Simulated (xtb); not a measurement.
xtb input (GFN2-xTB):

```bash
xtb mol.xyz --gfn 2 --sp --chrg -1 --uhf 0
```
mol.xyz:
```
3

Si     0.28113023    -0.21772139     0.37791859
O      0.97574985    -0.05763724    -1.00385569
F     -1.30464689     0.38991083     0.30444279
```

End of the output:

```
         :::::::::::::::::::::::::::::::::::::::::::::::::::::
         ::                     SUMMARY                     ::
         :::::::::::::::::::::::::::::::::::::::::::::::::::::
         :: total energy             -10.771123715109 Eh    ::
         :: gradient norm              0.040145605290 Eh/a0 ::
         :: HOMO-LUMO gap              3.104123827807 eV    ::
         ::.................................................::
         :: SCC energy               -10.800647400438 Eh    ::
         :: -> isotropic ES            0.229010440354 Eh    ::
         :: -> anisotropic ES         -0.000659717893 Eh    ::
         :: -> anisotropic XC         -0.013562307588 Eh    ::
         :: -> dispersion             -0.001235382346 Eh    ::
         :: repulsion energy           0.029523685329 Eh    ::
         :: add. restraining           0.000000000000 Eh    ::
         :: total charge              -1.000000000000 e     ::
         :::::::::::::::::::::::::::::::::::::::::::::::::::::

           -------------------------------------------------
          |                Property Printout                |
           -------------------------------------------------

    * Orbital Energies and Occupations

         #    Occupation            Energy/Eh            Energy/eV
      -------------------------------------------------------------
         1        2.0000           -0.5243569             -14.2685
         2        2.0000           -0.3876980             -10.5498
         3        2.0000           -0.2740189              -7.4564
         4        2.0000           -0.2219232              -6.0388
         5        2.0000           -0.2214753              -6.0266
         6        2.0000           -0.1938084              -5.2738
         7        2.0000           -0.1426364              -3.8813
         8        2.0000           -0.1377657              -3.7488
         9        2.0000           -0.0530686              -1.4441 (HOMO)
        10                          0.0610058               1.6601 (LUMO)
        11                          0.1596145               4.3433
        12                          0.2065006               5.6192
Note: The following floating-point exceptions are signalling: IEEE_DENORMAL
normal termination of xtb
        13                          0.2838913               7.7251
        14                          0.3674893               9.9999
        15                          0.3764178              10.2428
        16                          0.8082333              21.9931
        17                          1.1806477              32.1271
      -------------------------------------------------------------
                  HL-Gap            0.1140745 Eh            3.1041 eV
             Fermi-level            0.0039686 Eh            0.1080 eV

     #   Z          covCN         q      C6AA      α(0)
     1  14 Si       1.473     0.200   202.072    30.363
     2   8 O        0.771    -0.697    28.683     7.178
     3   9 F        0.702    -0.503    14.908     4.559

 Mol. C6AA /au·bohr⁶  :        517.342553
 Mol. C8AA /au·bohr⁸  :      24529.212811
 Mol. α(0) /au        :         42.100204

Wiberg/Mayer (AO) data.
largest (>0.10) Wiberg bond orders for each atom

 ---------------------------------------------------------------------------
     #   Z sym  total        # sym  WBO       # sym  WBO       # sym  WBO
 ---------------------------------------------------------------------------
     1  14 Si   2.729 --     2 O    1.919     3 F    0.810
     2   8 O    1.961 --     1 Si   1.919
     3   9 F    0.851 --     1 Si   0.810
 ---------------------------------------------------------------------------

Topologies differ in total number of bonds
Writing topology from bond orders to xtbtopo.mol

molecular dipole:
                 x           y           z       tot (Debye)
 q only:        0.062      -0.377       1.176
   full:       -0.476       0.009       0.555       1.859
molecular quadrupole (traceless):
                xx          xy          yy          xz          yz          zz
 q only:       -3.962       1.515       3.725       4.841      -0.624       0.237
  q+dip:       -4.412       2.403       4.318       3.855       0.129       0.094
   full:       -3.601       2.917       6.219       4.247       1.562      -2.617

           -------------------------------------------------
          | TOTAL ENERGY              -10.771123715109 Eh   |
          | GRADIENT NORM               0.040145605290 Eh/α |
          | HOMO-LUMO GAP               3.104123827807 eV   |
           -------------------------------------------------

------------------------------------------------------------------------
------------------------------------------------------------------------
 total:
 SCF:
```
